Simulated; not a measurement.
Gas-phase electronic energies from the program, PBE0-D4/def2-TZVP geometries. CCSD(T)/CBS is the MP2 limit (def2-TZVPP, def2-QZVPP) plus CCSD(T) − MP2 in def2-TZVPP, frozen cores. This one scheme is used for every species. DFT in def2-TZVPP. One conformer a species, not always the lowest.

Consider the formal exchange of groups at the Si–C bond: `FC(F)(F)[SiH2]Cl` + `C[SiH2]Cl` → `Cl[SiH2]C[SiH2]Cl` + `FC(F)F`.

```tsv
level	ΔE (kcal/mol)	difference from CCSD(T)/CBS
r2SCANh-D4	-10.2	0.8
CAM-B3LYP-D4	-9.4	1.6
ωB97M-V	-9.8	1.2
PBE	-8.5	2.5
r2SCAN	-9.3	1.7
PBE0	-10.5	0.5
CAM-B3LYP	-8.8	2.2
SCS-MP2/def2-TZVPP	-12.1	-1.1
CCSD/def2-TZVPP	-11.8	-0.8
CCSD/CBS(def2)	-11.0	0.0
CCSD(T)/CBS	-11.0	0
```

Largest T1 diagnostic among the species: 0.012.

From BLYP to BHLYP (50 % exact exchange), in def2-TZVPP and without D4, ΔE moves by −3.3 kcal/mol. Leaving LDA and LC-ωPBE aside and taking each functional with its dispersion term where it has one, the values, not all of them listed here, spread over 4.6 kcal/mol, from PBE-QIDH to BLYP-D4.

CCSD(T)/CBS has its own doubt, a few kJ/mol and more with outer-core shells, so smaller differences from it don't rank the levels.

Wall times of runs on species here: PBE0-D4/def2-TZVP vibrational analysis (4 runs), 11 s to 3.5 min each. They ran on 2 to 4 threads of Arm Neoverse N1 or Arm Neoverse V2 (where recorded), plus one NVIDIA H100 GPU for one of the runs. Some shared hosts and GPUs; development build.
